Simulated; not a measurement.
The numbers below are computed, except where a source is named.
Species: No LXXVII. Configuration: [Ar] 3d8 (the NIST ground configuration). Code: a radial shooting solver on a logarithmic mesh with Libxc functionals. Model: Dirac Kohn-Sham, PBE, spin-unpolarised, spherical densities, finite nucleus; open shells fill j = l - 1/2 first; Fermi nuclear charge, rms radius 5.9 fm (estimated from 0.836 A^(1/3) + 0.57 fm).

Spin-orbit splittings of the eigenvalues, e(l+1/2) - e(l-1/2), with zeta = 2 splitting/(2l+1) and mean radii in bohr:

| shell | occ. | splitting (eV) | zeta (eV) | <r> j=l-1/2 | <r> j=l+1/2 |
|---|---|---|---|---|---|
| 2p | 6 | 6537 | 4358 | 0.03790 | 0.04948 |
| 3p | 6 | 1649 | 1099 | 0.1135 | 0.1324 |
| 3d | 8 | 321.9 | 128.8 | 0.1129 | 0.1183 |

Cost: the run behind this took 0.07 s on one thread (processor not recorded).
